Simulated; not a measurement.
Consider the formal hydrolysis of a B–N bond: `NB(O)NCF` + H₂O → `NB(O)O` + `NCF`.

Isolated molecules relaxed with PBE0-D4/def2-TZVP; ΔE leaves out vibrations. CBS: MP2 limit from def2 TZ/QZ plus the TZ coupled-cluster correction, frozen cores. This one scheme is used for every species. One conformer a species, not always the lowest.

```csv
species,CCSD(T)/CBS(def2) energy (Eh)
`NB(O)NCF`,-350.96699
H₂O,-76.37941
`NB(O)O`,-232.41034
`NCF`,-194.94856
```

Task: Work out ΔE.

Result: ΔE = (-232.41034) + (-194.94856) − (-350.96699) − (-76.37941) = -0.01250 Eh = -7.8 kcal/mol.

Largest T1 diagnostic among the species: 0.011.

The D4 term adds +1.7 kcal/mol with B3LYP and +1.0 kcal/mol with PBE0; it sums over pairs of atoms, weighted by their polarisabilities, and B3LYP, whose exchange is more repulsive, gets the larger term. At CCSD(T), def2-SVP lies −2.9 kcal/mol from the extrapolated value and def2-TZVPP −0.5 kcal/mol.

B3LYP here is the variant with VWN-RPA as its local correlation; programs differ in this.

Wall-clock times of runs on species here: PBE0-D4/def2-TZVP vibrational analysis (4 runs), 0.8 s to 2.7 min each. They ran on 2 to 4 threads of Arm Neoverse V2 or Intel Xeon 6975P-C (where recorded). Some shared hosts; development build.
